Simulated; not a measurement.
Reactions of H$_{3}$NSi (`N[SiH]`).

Gas-phase electronic energies from the program, PBE0-D4/def2-TZVP geometries. CCSD(T)/CBS is the MP2 limit (def2-TZVPP, def2-QZVPP) plus CCSD(T) − MP2 in def2-TZVPP, frozen cores. Small cases extrapolate CCSD(T) itself. DFT in def2-TZVPP. For Br outer-core shells are correlated without core-valence functions, which leaves a few kJ/mol of doubt a bond. Scalar relativity is left out up to krypton. Each species was taken in one conformer, which may not be the lowest.

```tsv
reaction	HF/CBS(def2) (kcal/mol)	PBE-D4 (kcal/mol)	ωB97M-V (kcal/mol)	r2SCAN-D4 (kcal/mol)	CCSD(T)/CBS(def2) (kcal/mol)
`N[SiH]` + HBr → `[SiH]Br` + NH₃	-3.3	-3.5	-2.5	-2.6	-3.1
`N[SiH]` + H–F → `F[SiH]` + NH₃	-12.7	-7.2	-9.5	-8.1	-8.6
`N[SiH]` + `OCBF` → `N[Si]O` + `CBF`	-57.2	-54.6	-57.4	-57.6	-57.9
`N[SiH]` + `N[Si](O)(Cl)Cl` → `[SiH]Cl` + `N[Si](N)(O)Cl`	2.3	4.9	4.1	5.0	4.0
`N[SiH]` + `CO[Si](O)(Cl)Br` → `N[Si]Br` + `CO[SiH](O)Cl`	-12.7	-12.0	-11.6	-11.9	-11.0
```

Largest T1 diagnostic: 0.015, for `N[SiH]`.

Extrapolated directly: `N[SiH]` + H–F → `F[SiH]` + NH₃; `N[SiH]` + `OCBF` → `N[Si]O` + `CBF`.

Wall-clock times of runs on species here: PBE0-D4/def2-TZVP vibrational analysis (11 runs), 1.2 to 53 s each. They ran on 2 to 4 threads of various AMD EPYC and Arm Neoverse processors (where recorded). Some shared hosts; development build.
